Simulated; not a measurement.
Values are calculated unless marked as measured or tabulated.
Species: Og I. Configuration: [Rn] 5f14 6d9 7s2 7p6 7d1 (a chosen configuration; the ground configuration is not known). Level of theory: scalar-relativistic Kohn-Sham, SCAN, spin-polarised, spherical densities, finite nucleus; open shells are filled with parallel spins first (spin-orbit coupling, left out, can overturn this in heavy ions); meta-GGA in the generalised Kohn-Sham scheme; Fermi nuclear charge, rms radius 6.14 fm (estimated from 0.836 A^(1/3) + 0.57 fm) (a radial shooting solver on a logarithmic mesh with Libxc functionals). Some entries of the table are withheld. Estimate them.

| orbital | occ. | eigenvalue (eV) | <1/r> (bohr^-1) | r(max) (bohr) |
|---|---|---|---|---|
| 1s up | 1 | -222909.7 | 217.4 | 0.004485 |
| 1s down | 1 | -222909.7 | 217.4 | 0.004485 |
| 2s up | 1 | -46732.95 | 51.24 | 0.03066 |
| 2s down | 1 | -46732.90 | 51.24 | 0.03066 |
| 2p up | 3 | -33608.41 | 33.79 | 0.02959 |
| 2p down | 3 | -33608.35 | 33.79 | 0.02959 |
| 3s up | 1 | -12729.65 | 17.91 | 0.08992 |
| 3s down | 1 | -12729.62 | 17.91 | 0.08992 |
| 3p up | 3 | -9249.621 | 13.27 | 0.1005 |
| 3p down | 3 | -9249.585 | 13.27 | 0.1005 |
| 3d up | 5 | -7370.129 | 11.78 | 0.08396 |
| 3d down | 5 | -7370.072 | 11.78 | 0.08396 |
| 4s up | 1 | -3767.304 | 7.757 | 0.2001 |
| 4s down | 1 | -3767.208 | 7.757 | 0.2001 |
| 4p up | 3 | -2643.782 | 6.076 | 0.2287 |
| 4p down | 3 | -2643.719 | 6.076 | 0.2287 |
| 4d up | 5 | -1927.791 | 5.393 | 0.2321 |
| 4d down | 5 | -1927.714 | 5.393 | 0.2321 |
| 4f up | 7 | -1295.053 | 5.006 | 0.1950 |
| 4f down | 7 | -1294.972 | 5.006 | 0.1950 |
| 5s up | 1 | -1049.994 | 3.683 | 0.3965 |
| 5s down | 1 | -1049.768 | 3.683 | 0.3965 |
| 5p up | 3 | -672.3590 | 2.939 | 0.4619 |
| 5p down | 3 | -672.1917 | 2.938 | 0.4620 |
| 5d up | 5 | -405.0634 | 2.524 | 0.5055 |
| 5d down | 5 | -404.9096 | 2.524 | 0.5056 |
| 6s up | 1 | -230.2963 | 1.734 | 0.7690 |
| 6s down | 1 | -229.5474 | 1.737 | 0.7687 |
| 5f up | 7 | -165.2032 | 2.117 | 0.5443 |
| 5f down | 7 | -164.9798 | 2.118 | 0.5443 |
| 6p up | 3 | -121.4479 | 1.327 | 0.9348 |
| 6p down | 3 | -120.5078 | 1.326 | 0.9340 |
| 6d up | 5 | -44.6705 | 1.014 | 1.137 |
| 6d down | 4 | -44.0570 | 1.009 | 1.140 |
| 7s down | 1 | -34.4254 | 0.7417 | 1.596 |
| 7s up | 1 | -34.2032 | 0.7431 | 1.600 |
| 7p up | 3 | -11.8467 | 0.5035 | 2.185 |
| 7p down | 3 | -11.7610 | 0.5084 | 2.167 |
| 7d up | 1 | -0.6718 | (1) | 4.779 |

Answer. 
(1) 7d up <1/r> (bohr^-1): 0.1858

The calculation behind this needed 0.66 s of wall time on one thread (processor not recorded).
